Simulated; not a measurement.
Task: Name a neutral molecule of Al, C, N, O and H with HOMO–LUMO gap (PBE0/def2-TZVPP) between 4.30 and 4.60 eV and HOMO–LUMO gap (ωB97M-V/def2-TZVPP) between 7.95 and 8.25 eV (PBE0-D4/def2-TZVP geometry).

Result: `N/[C]([AlH2])=C\C=O` (4.36 eV, 8.14 eV); `C=C1[NH][AlH][CH2]O1` (4.48 eV, 8.21 eV). Other molecules can fit too; these were computed, each in one conformer that needn't be the lowest.

Wall-clock time of a run on species here: PBE0-D4/def2-TZVP vibrational analysis, 4 min. It ran on 4 threads of Arm Neoverse V2. Shared host; development build.
